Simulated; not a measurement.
Geometry optimisation, RKS PBE/def2-SVP.

Input file:

```yaml
crystal:
  periodic: [false, false, false]
  atoms:
    - { symbol: Ge, position_ang: [0.45987, -0.379227, -0.447869] }
    - { symbol: O, position_ang: [-0.580406, -0.330868, 2.327748] }
    - { symbol: H, position_ang: [-1.206319, -0.988662, 2.693886] }
    - { symbol: F, position_ang: [1.16396, -0.412753, -2.047993] }
    - { symbol: F, position_ang: [0.42875, 1.314717, -0.06215] }
    - { symbol: F, position_ang: [-1.188014, -0.88652, -0.697423] }
    - { symbol: P, position_ang: [1.63949, -1.689489, 1.002413] }
    - { symbol: H, position_ang: [0.697993, -2.757023, 0.788052] }
    - { symbol: H, position_ang: [2.522074, -2.157835, -0.041027] }
    - { symbol: H, position_ang: [0.244203, -0.46654, 2.857962] }
basis:
  gaussian: { orbitals: def2-SVP }
hamiltonian:
  xc: pbe
relax:
  f_tol: 0.03
  max_steps: 50
output:
  orbitals: {}
```

Launched with:

```bash
$ dft run input.yaml --threads 4 --pin off --max-ram 5120MiB --backend cpu --events-out ev --progress --plain --runs-dir out
```

Question: Where does it end, and by what steps?

Answer: It converged. After 20 steps the energy has fallen by 0.329 eV; H10 moved furthest, 1.08 Å.

| step | energy less start (eV) | largest force component (eV/Å) | accepted |
| --- | --- | --- | --- |
| 0 | 0.0000 | 0.567 | yes |
| 1 | 0.0010 | 1.369 | no |
| 2 | -0.0252 | 0.698 | yes |
| 3 | -0.0488 | 0.568 | yes |
| 4 | -0.0687 | 0.906 | yes |
| 5 | -0.0815 | 0.597 | yes |
| 6 | -0.0937 | 0.392 | yes |
| 7 | -0.0996 | 0.231 | yes |
| 8 | -0.0905 | 1.040 | no |
| 9 | -0.1114 | 0.317 | yes |
| 10 | -0.1154 | 1.203 | yes |
| 11 | -0.1424 | 0.839 | yes |
| 12 | -0.1519 | 2.024 | yes |
| 13 | -0.2278 | 0.718 | yes |
| 14 | -0.1378 | 2.551 | no |
| 15 | -0.2958 | 0.420 | yes |
| 16 | -0.3148 | 0.259 | yes |
| 17 | -0.3167 | 0.253 | yes |
| 18 | -0.3274 | 0.083 | yes |
| 19 | -0.3281 | 0.050 | yes |
| 20 | -0.3289 | 0.025 | yes |

```xyz
10
Properties=species:S:1:pos:R:3
Ge 0.488 -0.467 -0.072
O -0.355 -0.641 2.278
H -1.262 -0.784 1.935
F 0.896 -0.180 -1.753
F 0.469 1.190 0.528
F -1.201 -0.957 -0.225
P 2.053 -1.924 0.804
H 1.022 -2.908 1.007
H 2.378 -2.416 -0.513
H -0.306 0.332 2.384
```

Time of the run: 33 s on 4 threads of Arm Neoverse V1, with other jobs on the host, peak memory 0.19 GiB.
